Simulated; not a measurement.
Born–Oppenheimer molecular dynamics of C2H8BNSi (13 atoms, charge 0, multiplicity 1). It starts from a relaxed structure.

These are results of an electronic-structure code, RKS B3LYP-D4/STO-3G, not measurements.

```yaml
ensemble: NVT, Langevin thermostat
time_step: 0.25 fs
steps_asked: 400
set_temperature: 200 K
friction: 0.001 /fs
seed: 394836
```

Frames 0.5 fs apart, positions in Å, forces in eV/Å.

Velocities at 65.0 fs (Å/ps):

```
C -2.53 -1.85 -1.53
C 2.84 6.94 0.77
Si -0.23 -5.99 -0.50
B -2.41 -0.05 -1.07
N 0.02 5.45 -0.77
H -4.37 -5.49 11.86
H -0.40 16.53 5.81
H 16.49 -7.68 14.89
H -0.61 4.53 0.42
H -3.54 -1.42 20.65
H -5.22 -2.83 5.23
H 0.85 -1.70 1.56
H -14.76 9.57 -1.13
```

```xyz
13
Properties=species:S:1:pos:R:3:forces:R:3 time_fs=65.0 energy_less_start_eV=0.136 T=131
C -1.455 1.224 0.230 -0.45 -0.81 -1.98
C -0.424 0.363 0.132 -0.63 -0.41 -1.12
Si 0.708 0.100 1.542 0.65 -0.14 1.23
B -0.347 -0.467 -1.208 0.72 -0.14 -0.04
N 0.806 -1.171 -1.607 -0.24 0.24 0.52
H -1.655 1.810 1.097 -0.32 0.98 1.24
H -2.185 1.339 -0.619 0.60 0.05 0.85
H 0.875 -1.317 1.833 -0.23 0.23 0.01
H 0.240 0.816 2.732 0.13 -0.32 -0.39
H 2.039 0.560 1.248 0.18 0.18 -0.12
H -1.284 -0.492 -1.914 0.11 -0.07 -0.09
H 1.696 -1.224 -1.053 -0.35 0.11 -0.10
H 0.886 -1.748 -2.470 -0.17 0.11 -0.02
13
Properties=species:S:1:pos:R:3:forces:R:3 time_fs=65.5 energy_less_start_eV=0.130 T=134
C -1.456 1.223 0.229 -0.43 -0.56 -1.54
C -0.422 0.367 0.132 -0.63 -0.54 -1.22
Si 0.708 0.097 1.542 0.61 -0.14 1.36
B -0.348 -0.467 -1.208 0.75 -0.07 0.04
N 0.806 -1.168 -1.608 -0.26 0.27 0.57
H -1.657 1.808 1.104 -0.26 0.81 1.00
H -2.185 1.347 -0.615 0.53 0.01 0.73
H 0.882 -1.320 1.841 -0.27 0.29 -0.03
H 0.240 0.818 2.732 0.13 -0.37 -0.43
H 2.037 0.559 1.258 0.24 0.20 -0.16
H -1.286 -0.494 -1.912 0.10 -0.07 -0.10
H 1.696 -1.224 -1.053 -0.38 0.11 -0.14
H 0.878 -1.743 -2.471 -0.12 0.05 -0.07
13
Properties=species:S:1:pos:R:3:forces:R:3 time_fs=66.0 energy_less_start_eV=0.121 T=140
C -1.458 1.222 0.228 -0.38 -0.24 -0.93
C -0.421 0.370 0.132 -0.64 -0.66 -1.31
Si 0.708 0.094 1.542 0.58 -0.14 1.46
B -0.349 -0.467 -1.208 0.77 0.00 0.13
N 0.806 -1.166 -1.608 -0.31 0.28 0.59
H -1.660 1.808 1.113 -0.18 0.57 0.63
H -2.183 1.355 -0.610 0.39 -0.01 0.53
H 0.889 -1.323 1.849 -0.30 0.35 -0.07
H 0.240 0.819 2.730 0.12 -0.39 -0.43
H 2.036 0.559 1.268 0.29 0.22 -0.20
H -1.288 -0.496 -1.910 0.09 -0.07 -0.12
H 1.695 -1.224 -1.052 -0.38 0.10 -0.17
H 0.870 -1.738 -2.472 -0.07 0.00 -0.11
13
Properties=species:S:1:pos:R:3:forces:R:3 time_fs=66.5 energy_less_start_eV=0.117 T=145
C -1.459 1.220 0.226 -0.29 0.10 -0.19
C -0.420 0.373 0.132 -0.63 -0.78 -1.39
Si 0.708 0.091 1.542 0.57 -0.14 1.51
B -0.349 -0.467 -1.209 0.79 0.08 0.20
N 0.806 -1.163 -1.608 -0.38 0.29 0.58
H -1.664 1.810 1.125 -0.08 0.29 0.20
H -2.180 1.363 -0.603 0.21 -0.02 0.28
H 0.896 -1.326 1.856 -0.33 0.38 -0.11
H 0.241 0.819 2.728 0.10 -0.40 -0.42
H 2.035 0.559 1.277 0.31 0.22 -0.23
H -1.289 -0.498 -1.908 0.08 -0.07 -0.14
H 1.693 -1.224 -1.052 -0.33 0.10 -0.17
H 0.862 -1.733 -2.473 -0.01 -0.05 -0.13
13
Properties=species:S:1:pos:R:3:forces:R:3 time_fs=67.0 energy_less_start_eV=0.120 T=144
C -1.461 1.219 0.225 -0.17 0.42 0.58
C -0.419 0.376 0.132 -0.63 -0.88 -1.44
Si 0.708 0.088 1.542 0.59 -0.10 1.52
B -0.350 -0.467 -1.209 0.78 0.15 0.26
N 0.806 -1.160 -1.608 -0.48 0.28 0.52
H -1.668 1.812 1.136 0.02 0.01 -0.23
H -2.177 1.371 -0.596 0.00 -0.02 0.00
H 0.901 -1.327 1.864 -0.36 0.39 -0.14
H 0.242 0.818 2.725 0.08 -0.39 -0.38
H 2.035 0.560 1.285 0.31 0.21 -0.26
H -1.291 -0.500 -1.907 0.07 -0.07 -0.14
H 1.690 -1.224 -1.052 -0.25 0.08 -0.15
H 0.854 -1.728 -2.475 0.04 -0.08 -0.13
13
Properties=species:S:1:pos:R:3:forces:R:3 time_fs=67.5 energy_less_start_eV=0.132 T=136
C -1.463 1.218 0.223 -0.02 0.69 1.30
C -0.418 0.379 0.131 -0.62 -0.97 -1.47
Si 0.708 0.085 1.543 0.64 -0.05 1.48
B -0.351 -0.467 -1.210 0.76 0.22 0.30
N 0.805 -1.157 -1.608 -0.58 0.25 0.41
H -1.672 1.814 1.147 0.11 -0.24 -0.61
H -2.173 1.379 -0.588 -0.23 0.00 -0.30
H 0.906 -1.328 1.871 -0.37 0.37 -0.16
H 0.243 0.816 2.722 0.04 -0.36 -0.32
H 2.037 0.562 1.293 0.28 0.19 -0.28
H -1.292 -0.502 -1.906 0.07 -0.07 -0.15
H 1.688 -1.223 -1.053 -0.15 0.07 -0.11
H 0.846 -1.723 -2.477 0.08 -0.09 -0.11
13
Properties=species:S:1:pos:R:3:forces:R:3 time_fs=68.0 energy_less_start_eV=0.149 T=128
C -1.464 1.217 0.222 0.13 0.90 1.91
C -0.417 0.382 0.130 -0.62 -1.05 -1.48
Si 0.708 0.082 1.543 0.71 0.02 1.39
B -0.351 -0.466 -1.210 0.72 0.28 0.33
N 0.804 -1.154 -1.608 -0.67 0.21 0.29
H -1.675 1.816 1.157 0.18 -0.44 -0.91
H -2.170 1.387 -0.581 -0.43 0.01 -0.56
H 0.909 -1.327 1.878 -0.38 0.32 -0.18
H 0.244 0.813 2.717 -0.01 -0.32 -0.23
H 2.038 0.564 1.300 0.23 0.16 -0.29
H -1.293 -0.505 -1.905 0.07 -0.06 -0.14
H 1.684 -1.222 -1.054 -0.04 0.06 -0.07
H 0.838 -1.718 -2.479 0.13 -0.08 -0.07
13
Properties=species:S:1:pos:R:3:forces:R:3 time_fs=68.5 energy_less_start_eV=0.167 T=117
C -1.466 1.216 0.221 0.25 1.05 2.35
C -0.417 0.384 0.129 -0.62 -1.11 -1.46
Si 0.708 0.078 1.544 0.78 0.10 1.28
B -0.351 -0.466 -1.210 0.66 0.34 0.35
N 0.803 -1.151 -1.609 -0.75 0.15 0.15
H -1.679 1.817 1.164 0.24 -0.58 -1.12
H -2.168 1.395 -0.576 -0.58 0.01 -0.76
H 0.912 -1.326 1.885 -0.38 0.26 -0.19
H 0.245 0.810 2.712 -0.06 -0.26 -0.13
H 2.041 0.566 1.307 0.16 0.12 -0.29
H -1.294 -0.508 -1.905 0.08 -0.06 -0.14
H 1.681 -1.222 -1.056 0.06 0.05 -0.03
H 0.831 -1.714 -2.481 0.17 -0.07 -0.01
13
Properties=species:S:1:pos:R:3:forces:R:3 time_fs=69.0 energy_less_start_eV=0.179 T=111
C -1.468 1.215 0.221 0.33 1.13 2.59
C -0.416 0.386 0.127 -0.62 -1.15 -1.42
Si 0.708 0.075 1.545 0.86 0.21 1.13
B -0.351 -0.466 -1.210 0.58 0.40 0.35
N 0.803 -1.148 -1.609 -0.82 0.07 -0.01
H -1.681 1.816 1.168 0.27 -0.66 -1.22
H -2.168 1.403 -0.572 -0.66 0.01 -0.88
H 0.914 -1.324 1.892 -0.38 0.17 -0.20
H 0.245 0.806 2.706 -0.11 -0.20 -0.01
H 2.043 0.569 1.314 0.08 0.08 -0.29
H -1.294 -0.510 -1.905 0.09 -0.05 -0.12
H 1.678 -1.221 -1.057 0.17 0.03 0.01
H 0.824 -1.710 -2.484 0.20 -0.05 0.06
13
Properties=species:S:1:pos:R:3:forces:R:3 time_fs=69.5 energy_less_start_eV=0.185 T=110
C -1.470 1.215 0.221 0.35 1.16 2.62
C -0.416 0.388 0.125 -0.62 -1.18 -1.36
Si 0.708 0.072 1.546 0.92 0.32 0.96
B -0.351 -0.465 -1.210 0.48 0.47 0.35
N 0.801 -1.145 -1.609 -0.85 0.00 -0.13
H -1.683 1.814 1.170 0.28 -0.66 -1.22
H -2.169 1.411 -0.571 -0.65 -0.02 -0.89
H 0.915 -1.321 1.899 -0.37 0.06 -0.20
H 0.245 0.802 2.700 -0.17 -0.13 0.11
H 2.045 0.573 1.319 0.01 0.03 -0.29
H -1.294 -0.513 -1.906 0.10 -0.04 -0.10
H 1.675 -1.220 -1.058 0.26 0.02 0.04
H 0.816 -1.706 -2.486 0.24 -0.04 0.11
13
Properties=species:S:1:pos:R:3:forces:R:3 time_fs=70.0 energy_less_start_eV=0.182 T=111
C -1.471 1.215 0.222 0.32 1.13 2.44
C -0.415 0.390 0.122 -0.63 -1.20 -1.27
Si 0.708 0.069 1.546 0.97 0.44 0.77
B -0.351 -0.465 -1.210 0.38 0.52 0.33
N 0.800 -1.142 -1.609 -0.82 -0.08 -0.23
H -1.685 1.810 1.169 0.26 -0.60 -1.12
H -2.172 1.419 -0.571 -0.55 -0.07 -0.80
H 0.915 -1.318 1.905 -0.35 -0.06 -0.19
H 0.245 0.797 2.695 -0.22 -0.05 0.23
H 2.047 0.576 1.324 -0.06 -0.01 -0.29
H -1.294 -0.516 -1.907 0.12 -0.03 -0.08
H 1.673 -1.219 -1.059 0.30 0.01 0.05
H 0.809 -1.702 -2.488 0.27 -0.02 0.16
13
Properties=species:S:1:pos:R:3:forces:R:3 time_fs=70.5 energy_less_start_eV=0.175 T=114
C -1.473 1.215 0.223 0.24 1.05 2.06
C -0.415 0.391 0.120 -0.63 -1.19 -1.17
Si 0.708 0.066 1.547 1.00 0.58 0.59
B -0.351 -0.464 -1.210 0.26 0.57 0.29
N 0.799 -1.139 -1.609 -0.76 -0.16 -0.31
H -1.685 1.804 1.165 0.23 -0.48 -0.91
H -2.176 1.427 -0.574 -0.39 -0.13 -0.63
H 0.915 -1.314 1.910 -0.33 -0.19 -0.18
H 0.244 0.792 2.690 -0.27 0.02 0.35
H 2.048 0.579 1.328 -0.12 -0.05 -0.28
H -1.294 -0.519 -1.908 0.14 -0.02 -0.05
H 1.672 -1.218 -1.060 0.32 0.01 0.05
H 0.803 -1.698 -2.489 0.30 -0.01 0.20
```

Of the whole run (100 fs, mean temperature of the second half 119 K): The mean temperature of the second half is 40 % below the set value. A run of 0.1 ps of so small a system gives no equilibrium averages. Limits of this set-up: minimal basis.

Time of the run: 8.4 min on 1 thread of Intel(R) Xeon(R) 6975P-C (Granite Rapids), with other jobs on the host, peak memory 0.2 GiB.
